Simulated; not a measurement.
Cl3Te, charge -1, singlet, at a GFN2-xTB geometry of the parent state (a state made from the parent by changing its charge) (all electrons, no relativity) (a gas-phase anion, which may not be bound at this level); SVWN5/3-21G run with an electronic-structure code.

The program was given this input:
Input:
```yaml
crystal:
  periodic: [false, false, false]
  atoms:
    - {symbol: Te, position_ang: [0.24251408, 0.09021167, 0.37458785]}
    - {symbol: Cl, position_ang: [2.09821989, -0.02188028, -1.22814728]}
    - {symbol: Cl, position_ang: [-1.70711670, -0.93683014, 1.45583415]}
    - {symbol: Cl, position_ang: [-1.13291096, 0.68276885, -1.37348501]}
basis:
  gaussian:
    orbitals: 3-21G.json
hamiltonian:
  xc: {name: SVWN5}
total_charge: -1
```
The basis file holds 3-21G in the JSON format of the Basis Set Exchange.

It wrote (shortened):

```
Functional definition: SVWN5
835 factors; integrals over basis functions are off by at most 1.2e-4 eV
mean field evaluation 1: about -216324.2534 eV, gradient 1.7e1 eV
mean field evaluation 2: about -216322.6200 eV, gradient 2.6e1 eV
mean field evaluation 4: about -216325.2439 eV, gradient 1.8e0 eV
mean field evaluation 8: about -216325.2529 eV, gradient 1.7e-2 eV
mean field evaluation 16: about -216319.6309 eV, gradient 1.6e1 eV
mean field -216325.25285220 eV, -7949.8064117955 hartree, gradient 1.9e-5 eV, S^2 0.000000; 1 other end points of the search recorded, 0 dependent functions left out
reference -216325.25287821 eV, -7949.8064127515 hartree; 52, 52 occupied and 20, 20 virtual orbitals, 835 factors
Total energy: -216325.25287821 eV, -7949.8064127515 hartree
```
